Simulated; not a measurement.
Input for the program:
Input:
```yaml
crystal:
  periodic: [false, false, false]
  atoms:
    - {symbol: H, position_ang: [0.00000000, 0.00000000, 0.00000000]}
basis:
  gaussian:
    orbitals: 6-31G
hamiltonian:
  xc: pbe0
magnetization: {spin_polarized: true, initial_magnetization: 1}
```

Question: Give the number of basis functions at the level PBE0/6-31G run with an electronic-structure code.

Answer: 2

Question: Predict the total energy from PBE0/6-31G.

Answer: -0.4991 Eh
